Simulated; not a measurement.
Species: Np42+. Configuration: [Kr] 4d10 4f5.

Method: scalar-relativistic Kohn-Sham, LDA (Slater exchange, VWN5 correlation), spin-polarised, spherical densities, finite nucleus; open shells are filled with parallel spins first (spin-orbit coupling, left out, can overturn this in heavy ions); Fermi nuclear charge, rms radius 5.7436 fm; computed with a radial shooting solver on a logarithmic mesh with Libxc functionals.

Energy parts (Ry):
total: -55353.4395
kinetic: 65636.3700
electron-nucleus: -133743.2431
Hartree: 13544.4848
exchange-correlation: -791.0511

Orbitals (lengths in bohr, moments of r in powers of bohr; <r^-3> diverges for s and p1/2; r(90%) holds 90 % of the orbital's charge):
orbital,occ.,eigenvalue (Ry),<r^2>,<r^-3>,r(90%),<r>
1s up,1,-8869.652,0.0002543,-,0.0249,0.01345
1s down,1,-8869.653,0.0002543,-,0.0249,0.01345
2s up,1,-1769.122,0.003792,-,0.0882,0.05643
2s down,1,-1769.085,0.003792,-,0.0882,0.05643
2p up,3,-1487.857,0.003405,49710,0.0862,0.05269
2p down,3,-1487.823,0.003405,49710,0.0862,0.05269
3s up,1,-541.9816,0.02410,-,0.213,0.1451
3s down,1,-541.3709,0.02407,-,0.213,0.1450
3p up,3,-463.8467,0.02583,12230,0.223,0.1492
3p down,3,-463.2055,0.02579,12260,0.223,0.1491
3d up,5,-397.4038,0.02145,1347,0.209,0.1356
3d down,5,-396.8951,0.02140,1350,0.209,0.1355
4s up,1,-222.6211,0.1028,-,0.430,0.3022
4s down,1,-221.7931,0.1030,-,0.430,0.3025
4p up,3,-195.4844,0.1164,3688,0.459,0.3206
4p down,3,-194.7160,0.1167,3671,0.460,0.3210
4d up,5,-169.5738,0.1198,390.1,0.473,0.3235
4d down,5,-168.8119,0.1202,387.9,0.474,0.3241
4f up,5,-144.3659,0.1041,94.60,0.453,0.3023
4f down,0,-143.4720,0.1046,94.29,0.454,0.3031

The highest occupied level is 4f up at -1964.2 eV. The spin density at the nucleus is -108.1 e/bohr^3 (1s 0.0, 2s -32.8, 3s -199.6, 4s 124.3). The electron density at the nucleus is 7.423e+06 e/bohr^3 (large components only). Spin moment in Bohr magnetons: 5.

The calculation behind this took 0.21 s (wall time) on one thread (processor not recorded).
